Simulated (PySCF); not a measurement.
Gas-phase reaction: 2 Zn + C₄H₈ (1-butene) = 2 ZnCH₃ + C₂H₂ (acetylene)

Energies from PySCF, thermal terms from the rigid-rotor harmonic-oscillator model, ideal gas at 1 bar. † marks an energy on the PBE0/def2-TZVP geometry and frequencies; other levels use their own. MP2 freezes the core. 6-31G* has spherical d functions here. Open shells (unrestricted): ZnCH₃ (multiplicity 2); the rest are closed-shell singlets. B3LYP is the form with VWN-RPA correlation. Zn: all electrons, no relativistic terms. ZnCH₃: computed as isolated molecules; such fragments, hydroxides, amides, oligomers or adducts are transient or little studied in the gas. MP2 isn't extrapolated to the basis-set limit.

```tsv
level	ΔH°(298 K), kJ
B3LYP/6-31G*	___
BLYP/def2-TZVP†	___
HF/def2-TZVP†	339
M06-2X/def2-TZVP†	379
MP2/def2-TZVPP†	359
PBE/def2-SVP	___
PBE0/def2-QZVP†	380
PBE0/def2-TZVP	___
ωB97M-V/def2-TZVP†	392
```

Question: Complete the blanks.

Answer: 
- B3LYP/6-31G*, ΔH°(298 K), kJ: 306
- BLYP/def2-TZVP†, ΔH°(298 K), kJ: 382
- PBE/def2-SVP, ΔH°(298 K), kJ: 384
- PBE0/def2-TZVP, ΔH°(298 K), kJ: 389
